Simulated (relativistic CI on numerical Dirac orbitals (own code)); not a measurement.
## Hyperfine structure of Pa³²⁺, mass number 231

Method of calculation: Dirac-Coulomb-Breit CI, orbitals from a KLI potential per configuration, model QED (radiative potential, 1s self-energy scaled to tabulated hydrogen-like ionisation energies), unscaled Slater integrals (own radial code, finite nucleus).

Configuration list (outside the closed core [Ar] 3d10): 4s2 4p6 4d10 4f13, 4s2 4p6 4d10 4f12 5s, 4s2 4p6 4d9 4f14, 4s2 4p6 4d10 4f11 5s2, 4s2 4p6 4d10 4f12 5p, 4s2 4p6 4d10 4f11 5s 5p, 4s2 4p6 4d10 4f11 5p2, 4s2 4p6 4d10 4f12 5d, 4s2 4p5 4d10 4f14, 4s2 4p6 4d10 4f11 5s 5d, 4s2 4p6 4d9 4f12 5s2, 4s 4p6 4d10 4f14, 4s2 4p6 4d10 4f12 6s, 4s2 4p6 4d9 4f13 5p, 4s2 4p6 4d8 4f14 5s, 4s2 4p6 4d10 4f12 5g. Levels of other configurations are missing.

Nuclear spin I = 3/2, μ = 1.99 μN, Q = -1.72 b (tables of Stone and Pyykkö). The electronic factors are computed for point nuclear moments, without core polarisation or the Bohr-Weisskopf and QED corrections.

```
                       Level  E (cm⁻¹)  A (GHz)  B (GHz)
   4s2 4p6 4d10 4f13 2F°_7/2         0    6.673     18.8
   4s2 4p6 4d10 4f13 2F°_5/2     86031    12.53     17.1
4s2 4p6 4d10 4f12 5s 4H_13/2   1269851    148.2     20.1
4s2 4p6 4d10 4f12 5s 2H_11/2   1282246   -130.2     19.1
 4s2 4p6 4d10 4f12 5s 4F_9/2   1284971    210.7    -2.47
 4s2 4p6 4d10 4f12 5s 2D_5/2   1330300    367.6    -12.1
 4s2 4p6 4d10 4f12 5s 2D_3/2   1330763   -358.7    -7.94
 4s2 4p6 4d10 4f12 5s 4H_9/2   1356733   -117.4     15.4
```

Levels with J = 0, under 50 % of one LS term, or S terms without an open s electron are left out. Small factors come from cancelling terms and can be off by tens of per cent or more.

At this charge energies of transitions that change n are usually good to better than 1 %, and those within a shell (Δn = 0) to a few per cent.

(1) Give the hyperfine levels of 4s2 4p6 4d10 4f13 2F°_7/2 relative to its centre of gravity.

Answers

(1) With K = F(F + 1) − I(I + 1) − J(J + 1), E = AK/2 + B[¾K(K + 1) − I(I + 1)J(J + 1)]/[2I(2I − 1)J(2J − 1)]: F = 2: -34.97, F = 3: -28.38, F = 4: -7.064, F = 5: 39.74 GHz.

LS names give the leading component of a level, which can be under half, so a name can repeat, a term be missing and a line seem to break the LS rules.

The calculation behind this took 3.1 s of wall time on one thread (processor not recorded).
